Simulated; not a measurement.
Values are calculated unless marked as measured or tabulated.
Ionisation ladder of technetium, from Tc XXIII to Tc XLIII. Each ion is in the ground configuration listed by NIST, and IE = E(next ion) - E(this ion), with E = 0 for the bare nucleus. Level of theory: Dirac Kohn-Sham, PBE, spin-unpolarised, spherical densities, finite nucleus; open shells fill j = l - 1/2 first; Fermi nuclear charge, rms radius 4.4112 fm (a radial shooting solver on a logarithmic mesh with Libxc functionals).

[
 {"species": "Tc XXIII", "configuration": "[Ar] 3d3", "IE, Delta-SCF (eV)": "1031.9", "-e(HOMO) (eV)": "999.02", "HOMO": "3d3/2", "<r> HOMO (bohr)": "0.342", "IE, NIST (eV)": "1032", "kind": "theory", "error (eV)": "-0.1"},
 {"species": "Tc XXIV", "configuration": "[Ar] 3d2", "IE, Delta-SCF (eV)": "1098.6", "-e(HOMO) (eV)": "1065.0", "HOMO": "3d3/2", "<r> HOMO (bohr)": "0.337", "IE, NIST (eV)": "1102", "kind": "theory", "error (eV)": "-3.4"},
 {"species": "Tc XXV", "configuration": "[Ar] 3d1", "IE, Delta-SCF (eV)": "1166.7", "-e(HOMO) (eV)": "1132.4", "HOMO": "3d3/2", "<r> HOMO (bohr)": "0.332", "IE, NIST (eV)": "1166", "kind": "theory", "error (eV)": "+0.7"},
 {"species": "Tc XXVI", "configuration": "[Ar]", "IE, Delta-SCF (eV)": "1357.0", "-e(HOMO) (eV)": "1326.0", "HOMO": "3p3/2", "<r> HOMO (bohr)": "0.368", "IE, NIST (eV)": "1354", "kind": "semi-emp.", "error (eV)": "+3.0"},
 {"species": "Tc XXVII", "configuration": "[Ne] 3s2 3p5", "IE, Delta-SCF (eV)": "1419.3", "-e(HOMO) (eV)": "1388.0", "HOMO": "3p3/2", "<r> HOMO (bohr)": "0.365", "IE, NIST (eV)": "1412", "kind": "semi-emp.", "error (eV)": "+7.7"},
 {"species": "Tc XXVIII", "configuration": "[Ne] 3s2 3p4", "IE, Delta-SCF (eV)": "1482.3", "-e(HOMO) (eV)": "1450.7", "HOMO": "3p3/2", "<r> HOMO (bohr)": "0.361", "IE, NIST (eV)": "1480", "kind": "semi-emp.", "error (eV)": "+2.8"},
 {"species": "Tc XXIX", "configuration": "[Ne] 3s2 3p3", "IE, Delta-SCF (eV)": "1545.9", "-e(HOMO) (eV)": "1514.0", "HOMO": "3p3/2", "<r> HOMO (bohr)": "0.358", "IE, NIST (eV)": "1559", "kind": "semi-emp.", "error (eV)": "-13.1"},
 {"species": "Tc XXX", "configuration": "[Ne] 3s2 3p2", "IE, Delta-SCF (eV)": "1639.5", "-e(HOMO) (eV)": "1606.8", "HOMO": "3p1/2", "<r> HOMO (bohr)": "0.348", "IE, NIST (eV)": "1638", "kind": "semi-emp.", "error (eV)": "+1.5"},
 {"species": "Tc XXXI", "configuration": "[Ne] 3s2 3p1", "IE, Delta-SCF (eV)": "1705.0", "-e(HOMO) (eV)": "1672.2", "HOMO": "3p1/2", "<r> HOMO (bohr)": "0.345", "IE, NIST (eV)": "1689", "kind": "semi-emp.", "error (eV)": "+16.0"},
 {"species": "Tc XXXII", "configuration": "[Ne] 3s2", "IE, Delta-SCF (eV)": "1840.8", "-e(HOMO) (eV)": "1809.8", "HOMO": "3s1/2", "<r> HOMO (bohr)": "0.358", "IE, NIST (eV)": "1838", "kind": "semi-emp.", "error (eV)": "+2.8"},
 {"species": "Tc XXXIII", "configuration": "[Ne] 3s1", "IE, Delta-SCF (eV)": "1902.9", "-e(HOMO) (eV)": "1871.7", "HOMO": "3s1/2", "<r> HOMO (bohr)": "0.355", "IE, NIST (eV)": "1900.3", "kind": "semi-emp.", "error (eV)": "+2.7"},
 {"species": "Tc XXXIV", "configuration": "[Ne]", "IE, Delta-SCF (eV)": "4506.9", "-e(HOMO) (eV)": "4417.2", "HOMO": "2p3/2", "<r> HOMO (bohr)": "0.129", "IE, NIST (eV)": "4505", "kind": "semi-emp.", "error (eV)": "+1.9"},
 {"species": "Tc XXXV", "configuration": "[He] 2s2 2p5", "IE, Delta-SCF (eV)": "4687.8", "-e(HOMO) (eV)": "4597.0", "HOMO": "2p3/2", "<r> HOMO (bohr)": "0.127", "IE, NIST (eV)": "4681", "kind": "semi-emp.", "error (eV)": "+6.8"},
 {"species": "Tc XXXVI", "configuration": "[He] 2s2 2p4", "IE, Delta-SCF (eV)": "4870.7", "-e(HOMO) (eV)": "4778.9", "HOMO": "2p3/2", "<r> HOMO (bohr)": "0.126", "IE, NIST (eV)": "4874", "kind": "semi-emp.", "error (eV)": "-3.3"},
 {"species": "Tc XXXVII", "configuration": "[He] 2s2 2p3", "IE, Delta-SCF (eV)": "5055.6", "-e(HOMO) (eV)": "4962.9", "HOMO": "2p3/2", "<r> HOMO (bohr)": "0.125", "IE, NIST (eV)": "5060", "kind": "semi-emp.", "error (eV)": "-4.4"},
 {"species": "Tc XXXVIII", "configuration": "[He] 2s2 2p2", "IE, Delta-SCF (eV)": "5380.9", "-e(HOMO) (eV)": "5284.2", "HOMO": "2p1/2", "<r> HOMO (bohr)": "0.119", "IE, NIST (eV)": "5361", "kind": "semi-emp.", "error (eV)": "+19.9"},
 {"species": "Tc XXXIX", "configuration": "[He] 2s2 2p1", "IE, Delta-SCF (eV)": "5574.7", "-e(HOMO) (eV)": "5477.6", "HOMO": "2p1/2", "<r> HOMO (bohr)": "0.118", "IE, NIST (eV)": "5570", "kind": "semi-emp.", "error (eV)": "+4.7"},
 {"species": "Tc XL", "configuration": "[He] 2s2", "IE, Delta-SCF (eV)": "5853.1", "-e(HOMO) (eV)": "5773.9", "HOMO": "2s1/2", "<r> HOMO (bohr)": "0.139", "IE, NIST (eV)": "5838", "kind": "semi-emp.", "error (eV)": "+15.1"},
 {"species": "Tc XLI", "configuration": "[He] 2s1", "IE, Delta-SCF (eV)": "6007.0", "-e(HOMO) (eV)": "5931.4", "HOMO": "2s1/2", "<r> HOMO (bohr)": "0.139", "IE, NIST (eV)": "6008.4", "kind": "theory", "error (eV)": "-1.4"},
 {"species": "Tc XLII", "configuration": "[He]", "IE, Delta-SCF (eV)": "25109", "-e(HOMO) (eV)": "24773", "HOMO": "1s1/2", "<r> HOMO (bohr)": "0.0340", "IE, NIST (eV)": "25004.5", "kind": "theory", "error (eV)": "+104.7"},
 {"species": "Tc XLIII", "configuration": "1s1", "IE, Delta-SCF (eV)": "25739", "-e(HOMO) (eV)": "25441", "HOMO": "1s1/2", "<r> HOMO (bohr)": "0.0338", "IE, NIST (eV)": "25787.0", "kind": "theory", "error (eV)": "-48.3"}
]

Reference values: NIST Atomic Spectra Database (exp. = measured, semi-emp. = semi-empirical, theory = theoretical value adopted there). Errors are taken from the NIST values before rounding. The ionisation energy per charge of the ion left behind rises most, in proportion, at Tc XLII ([He]), from 146.51 to 597.84 eV. Against the entries that are not theoretical the mean signed error is +0.1 % and the largest +0.9 %. Spin polarisation and multiplet splitting are left out, so open shells lie too high by an amount that depends on their filling.

Beside tabulated values, note that spin-unpolarised runs miss the spin-polarisation part of the exchange energy of open shells.

Timing: 21 timed runs behind this needed 0.02 to 0.07 s of wall time each (median 0.04 s), on one thread (processor not recorded).
